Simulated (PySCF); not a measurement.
Two-component Hartree-Fock for Db⁸⁷⁺ (dubnium, charge +87)

Start: [Ar]. Calculated with PySCF 2.14 in an uncontracted even-tempered set (16 s from 14 bohr⁻², ratio 2.6; 15 p from 18 bohr⁻², ratio 2.6; 5 d from 18 bohr⁻², ratio 2.8; 3 f from 260 bohr⁻², ratio 2.8): generalised Hartree-Fock with the X2C-1e Hamiltonian and a Gaussian nucleus; spin-orbit coupling (SO) screened by Boettger's factors.

```tsv
spinor shell	electrons	ε, screened SO (eV)	weight of nominal j (screened SO)	rms radius, screened SO (bohr)
1s1/2	2	-170160.8	1.000	0.0122
2s1/2	2	-40277.2	1.000	0.0496
2p1/2	2	-39337.7	1.000	0.0409
2p3/2	4	-31676.7	1.000	0.0519
3s1/2	2	-15762.3	1.000	0.122
3p1/2	2	-15378.2	1.000	0.115
3p3/2	4	-13312.7	1.000	0.133
```

| quantity | screened SO |
| --- | --- |
| E (hartree) | -29417.80884 |
| M_J | 0 |
| ⟨J²⟩ | 0.000 |
| ⟨L²⟩ | 0.306 |
| ⟨S²⟩ | 0.306 |

Breit and QED terms are absent; they matter most for the inner s and p1/2 levels.

Densities and radii are taken from the X2C orbitals without a picture-change correction, which distorts them close to the nucleus.
